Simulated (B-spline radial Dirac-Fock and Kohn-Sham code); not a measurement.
**Ionisation of each subshell: Bh⁹⁺**

System: the Bh⁹⁺ ion, [Rn] 5f12 (tabulated as the ground configuration, which this calculation does not bear out); nuclear rms radius 5.9733 fm (A = 270).

These are calculated numbers from a radial B-spline solver; the model is Dirac-Fock energy differences between relaxed states, corrected for Breit and QED terms. The model has no electron correlation. Energies are counted from the vacuum level. Subshells whose hole state is unreliable or did not converge are left out.

All terms are in eV, carry their sign (relaxation lowers the binding energy) and add up to the binding energy; ⟨r⟩ is the mean radius of the orbital in the initial state.

```
subshell  −ε (Koopmans)  relaxation    Breit      QED  binding energy  ⟨r⟩ (bohr)
      1s       170380.7     -119.62  -828.26  -444.94        168987.9       0.011
      2s        34195.4      -69.88  -112.49   -81.99         33931.1       0.044
   2p1/2        33164.2      -77.28  -187.35   -13.97         32885.6       0.035
   2p3/2        24767.7      -66.96   -85.36   -12.03         24603.3       0.047
      3s         9243.7      -39.42   -23.88   -18.83          9161.6       0.116
   3p1/2         8762.7      -41.56   -39.80    -3.75          8677.5       0.108
   3p3/2         6738.4      -35.93   -16.99    -3.50          6682.0       0.130
   3d3/2         6002.5      -40.33   -16.38     1.11          5946.9       0.111
   3d5/2         5639.3      -38.66   -10.92     0.30          5590.0       0.117
      4s         2720.0      -18.53    -6.07    -5.27          2690.1       0.249
   4p1/2         2490.1      -18.94   -10.20    -0.92          2460.1       0.245
   4p3/2         1918.4      -16.01    -3.68    -0.90          1897.8       0.285
   4d3/2         1561.4      -16.65    -3.14     0.35          1541.9       0.277
   4d5/2         1464.2      -15.87    -1.74     0.14          1446.7       0.288
      5s          791.7       -6.99    -1.56    -1.47           781.7       0.500
   5p1/2          690.3       -6.76    -2.58    -0.21           680.7       0.511
   5p3/2          533.8       -5.16    -0.76    -0.21           527.7       0.590
   5d3/2          383.4       -4.60    -0.52     0.11           378.4       0.632
   5d5/2          360.0       -4.20    -0.20     0.06           355.6       0.657
      5f          182.1       -2.93     0.16     0.08           179.4       0.793
      6s          241.5       -1.12    -0.37    -0.37           239.7       1.025
   6p1/2          202.7       -1.03    -0.57    -0.04           201.1       1.086
   6p3/2          166.7       -0.61    -0.14    -0.04           165.9       1.263
```

For the deepest level, K (1s), the Breit terms make up -0.490 % of the binding energy, QED -0.263 % and orbital relaxation -0.071 %.

Spin-orbit splittings: 2p 8282.3 eV, 3p 1995.6 eV, 3d 356.8 eV, 4p 562.3 eV, 4d 95.21 eV, 5p 153.1 eV, 5d 22.79 eV.

Going to the tabulated ground configuration of the next ion removes an electron from O6,7 (5f), computed at 179.4 eV. NIST lists 178 ± 2.2 eV as the ionisation energy of this species (theoretical), -1.42 eV from the computed value, within the stated uncertainty.
